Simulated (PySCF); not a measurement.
Isomers of C7H12.

All values: PBE0/def2-SVPD (PySCF) at GFN2-xTB geometries, gas phase, one conformer each. Core orbitals are frozen in the response; Δα² is half the sum of the squared differences of the principal polarisabilities.

(1) Rank by polarisability anisotropy Δα, lowest first.
A. `[CH2:1]=[CH:2][CH2:3][CH:4]=[C:5]([CH3:6])[CH3:7]` with C1–C2–C3–C4 -117°, C2–C3–C4–C5 -108°
B. `[CH2:1]=[CH:2][CH2:3]/[C:4]([CH3:5])=[CH:6]/[CH3:7]` with C1–C2–C3–C4 116°, C2–C3–C4–C5 -73°
C. `[CH3:1][C@@H:2]1[C@H:3]2[CH2:4][CH2:5][CH2:6][C@@H:7]12` with C1–C2–C3–C4 155°, C2–C3–C4–C5 48°, C3–C4–C5–C6 27°, C4–C5–C6–C7 -27°
D. `[CH2:1]=[C:2]1[CH2:3][C@@:4]1([CH3:5])[CH2:6][CH3:7]` with C3–C4–C6–C7 -76°
E. `[CH2:1]=[CH:2][C@H:3]([CH3:4])[CH:5]1[CH2:6][CH2:7]1` with C1–C2–C3–C4 -119°, C2–C3–C5–C6 -153°
F. `[CH2:1]=[C:2]([CH3:3])[C:4](=[CH2:5])[CH2:6][CH3:7]` with C1–C2–C4–C5 175°, C2–C4–C6–C7 -76°

(2) Rank by HOMO–LUMO gap, lowest first.
A. `[CH2:1]=[C:2]([CH3:3])[C:4](=[CH2:5])[CH2:6][CH3:7]` with C1–C2–C4–C5 175°, C2–C4–C6–C7 -76°
B. `[CH3:1][CH2:2][C:3]1=[C:4]([CH3:5])[CH2:6][CH2:7]1` with C1–C2–C3–C4 -116°
C. `[CH2:1]=[C:2]1[CH2:3][C@@:4]1([CH3:5])[CH2:6][CH3:7]` with C3–C4–C6–C7 -76°
D. `[CH:1]#[C:2][CH2:3][C@@H:4]([CH3:5])[CH2:6][CH3:7]` with C2–C3–C4–C5 -66°, C3–C4–C6–C7 62°
E. `[CH2:1]=[CH:2][CH2:3]/[C:4]([CH3:5])=[CH:6]/[CH3:7]` with C1–C2–C3–C4 116°, C2–C3–C4–C5 -73°

## Answers

(1) C (2.37 Å³), E (3.21 Å³), D (4.09 Å³), F (5.52 Å³), B (6.81 Å³), A (7.56 Å³).

(2) A (5.89 eV), E (6.79 eV), B (7.14 eV), C (7.71 eV), D (8.36 eV).

All values together:

| SMILES | μ (D) | HOMO (eV) | LUMO (eV) | α (Å³) | Δα (Å³) |
| --- | --- | --- | --- | --- | --- |
| C[C@@H]1[C@H]2CCC[C@@H]12 | 0.08 | -7.51 | 0.88 | 11.46 | 2.37 |
| C=C1C[C@@]1(C)CC | 0.53 | -7.40 | 0.32 | 12.46 | 4.09 |
| C=C(C)C(=C)CC | 0.06 | -6.68 | -0.78 | 12.87 | 5.52 |
| C#CC[C@@H](C)CC | 0.72 | -7.71 | 0.65 | 12.08 | 2.52 |
| C=CCC=C(C)C | 0.67 | -6.76 | 0.12 | 13.17 | 7.56 |
| CCC1=C(C)CC1 | 0.31 | -6.46 | 0.68 | 12.33 | 4.26 |
| C=CC/C(C)=C/C | 0.34 | -6.74 | 0.05 | 12.95 | 6.81 |
| C=C[C@H](C)C1CC1 | 0.36 | -7.39 | 0.43 | 12.19 | 3.21 |

Conformers: `[CH3:1][C@@H:2]1[C@H:3]2[CH2:4][CH2:5][CH2:6][C@@H:7]12` with C1–C2–C3–C4 155°, C2–C3–C4–C5 48°, C3–C4–C5–C6 27°, C4–C5–C6–C7 -27°; `[CH2:1]=[C:2]1[CH2:3][C@@:4]1([CH3:5])[CH2:6][CH3:7]` with C3–C4–C6–C7 -76°; `[CH2:1]=[C:2]([CH3:3])[C:4](=[CH2:5])[CH2:6][CH3:7]` with C1–C2–C4–C5 175°, C2–C4–C6–C7 -76°; `[CH:1]#[C:2][CH2:3][C@@H:4]([CH3:5])[CH2:6][CH3:7]` with C2–C3–C4–C5 -66°, C3–C4–C6–C7 62°; `[CH2:1]=[CH:2][CH2:3][CH:4]=[C:5]([CH3:6])[CH3:7]` with C1–C2–C3–C4 -117°, C2–C3–C4–C5 -108°; `[CH3:1][CH2:2][C:3]1=[C:4]([CH3:5])[CH2:6][CH2:7]1` with C1–C2–C3–C4 -116°; `[CH2:1]=[CH:2][CH2:3]/[C:4]([CH3:5])=[CH:6]/[CH3:7]` with C1–C2–C3–C4 116°, C2–C3–C4–C5 -73°; `[CH2:1]=[CH:2][C@H:3]([CH3:4])[CH:5]1[CH2:6][CH2:7]1` with C1–C2–C3–C4 -119°, C2–C3–C5–C6 -153°.

Time and hardware: 8 timed runs behind this (TDDFT PBE0/def2-SVPD; inputs of 19 atoms) took 32 to 93 s of wall time each (median 45 s), on one thread of Arm Neoverse V1 or Arm Neoverse V2 (where recorded). Some hosts were shared with other jobs.
